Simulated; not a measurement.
`C=[C](Br)[AlH][CH3]` + `BO` → `B[O][AlH][CH3]` + `C=CBr`  (ligand exchange at the Al–C bond)

Program: an electronic-structure code. Geometries: PBE0-D4/def2-TZVP. ΔE: electronic, gas phase. CCSD(T)/CBS adds triple-zeta CCSD(T) − MP2 to the extrapolated MP2 energy (def2 sets, frozen cores). This one scheme is used for every species. Functionals use def2-TZVPP. For Br outer-core shells are correlated without core-valence functions, which leaves a few kJ/mol of doubt a bond. Scalar relativity is left out up to krypton. Each species was taken in one conformer, which may not be the lowest.

Question: Is it downhill or uphill in electronic energy at CCSD(T)/CBS, and by how much? (Estimate.)

Answer: the program gave: Downhill: ΔE = -29.1 kcal/mol.

Question: What do these levels give: PBE0, HF/def2-TZVPP, MP2/def2-QZVPP, HF/CBS(def2), MP2/CBS(def2), CCSD/CBS(def2)? (Estimate.)

Answer: Computed: PBE0 -29.0, HF/def2-TZVPP -33.9, MP2/def2-QZVPP -29.3, HF/CBS(def2) -34.3, MP2/CBS(def2) -29.2, CCSD/CBS(def2) -30.1 kcal/mol.

Largest T1 diagnostic among the species: 0.014.

From PBE to PBE0 (25 % exact exchange), in def2-TZVPP and without D4, ΔE moves by −0.8 kcal/mol. The D4 term adds +1.5 kcal/mol with B3LYP and +0.8 kcal/mol with PBE0; it sums over pairs of atoms, weighted by their polarisabilities, and B3LYP, whose exchange is more repulsive, gets the larger term. In def2-TZVPP, CCSD(T) changes the Hartree–Fock value by +4.7 kcal/mol (the triples alone add +1.0 kcal/mol) and MP2 changes it by +4.7 kcal/mol.

B3LYP here is the variant with VWN-RPA as its local correlation; programs differ in this.

Wall times of runs on species here (5 to 11 atoms): PBE0-D4/def2-TZVPP single point (4 runs), 0.65 to 4.1 s each; MP2/def2-QZVPP single point (3 runs), 6 to 33 s each; PBE0-D4/def2-TZVP vibrational analysis (3 runs), 13 s to 2.2 min each; CCSD(T)/def2-TZVPP single point (4 runs), 2.5 s to 4.6 min each. They ran on 2 to 4 threads of Arm Neoverse V1 or Arm Neoverse V2 (where recorded). Some hosts were shared with other jobs. The program was a development build.
